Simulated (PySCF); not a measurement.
Choosing a molecule for a target property.

All species are isolated and taken at one optimised geometry, non-relativistic unless stated; the electronic structure was computed with PySCF and density fitting.

The conformers computed, where there is a choice (atom-mapped SMILES and torsion angles):
- `[CH3:1][CH2:2][n:3]1[cH:4][p:5][c:6]([N:7]([CH3:8])[CH3:9])[cH:10]1`: C1–C2–N3–C4 89°, P5–C6–N7–C8 162°
- `[CH:1]#[C:2][CH2:3][CH2:4][Cl:5]`: C2–C3–C4–Cl5 180°
- `[CH2:1]=[C:2]([CH3:3])[C:4](=[CH2:5])[C:6]([CH3:7])([CH3:8])[CH3:9]`: C1–C2–C4–C5 99°, C2–C4–C6–C7 -174°
- `[CH3:1][CH2:2][C@@H:3]1[CH2:4][CH2:5][C:6]12[CH2:7][CH2:8][CH2:9]2`: C1–C2–C3–C4 -71°
- `[CH3:1][O:2][C:3](=[O:4])[c:5]1[cH:6][cH:7][s:8][c:9]1[C:10](=[O:11])[Cl:12]`: C1–O2–C3–O4 -7°, O2–C3–C5–C6 128°, S8–C9–C10–O11 168°

(1) Wanted: dipole moment below 1.7 D (PBE0/pcSseg-1) and HOMO–LUMO gap below 8 eV (PBE0/pcSseg-1), at GFN2-xTB geometries. Which candidate meets both?
A. `C(CCCl)#C`
B. `C[SiH2]Cl`
C. `n1(CC)cc(N(C)C)pc1`
D. `C=C(C)C(=C)C(C)(C)C`
E. `c1cc[nH]n1`

(2) Wanted: smallest rotational constant above 2 GHz (GFN2-xTB) and HOMO energy above -7.7 eV (PBE0/pcSseg-1), at GFN2-xTB geometries. Which candidate meets both?
A. `C[SiH2]Cl`
B. `CCn1cpc(N(C)C)c1`
C. `COC(=O)c1ccsc1C(=O)Cl`
D. `CC[C@@H]1CCC12CCC2`
E. `C#CCCCl`
F. `c1cn[nH]c1`
G. `C=C(C)C(=C)C(C)(C)C`

Answers

(1) D. Computed values:
```csv
species,dipole moment,HOMO–LUMO gap
C=C(C)C(=C)C(C)(C)C,0.46 D,7.24 eV
C(CCCl)#C,1.55 D,8.44 eV
C[SiH2]Cl,1.86 D,9.36 eV
c1cc[nH]n1,2.29 D,7.80 eV
n1(CC)cc(N(C)C)pc1,3.34 D,5.31 eV
```

(2) F. Computed values:
| species | smallest rotational constant | HOMO energy |
| --- | --- | --- |
| COC(=O)c1ccsc1C(=O)Cl | 0.408 GHz | -7.96 eV |
| CCn1cpc(N(C)C)c1 | 0.582 GHz | -5.22 eV |
| CC[C@@H]1CCC12CCC2 | 0.961 GHz | -7.53 eV |
| C=C(C)C(=C)C(C)(C)C | 1.165 GHz | -6.97 eV |
| C#CCCCl | 1.454 GHz | -8.13 eV |
| C[SiH2]Cl | 3.356 GHz | -8.77 eV |
| c1cn[nH]c1 | 4.845 GHz | -7.24 eV |

Timing: 7 timed runs behind this (PBE0/pcSseg-1 NMR shielding; inputs of 8 to 25 atoms) took 4.1 s to 2.6 min of wall time each (median 53 s), on one thread of Arm Neoverse V1 (where recorded). Some hosts were shared with other jobs.
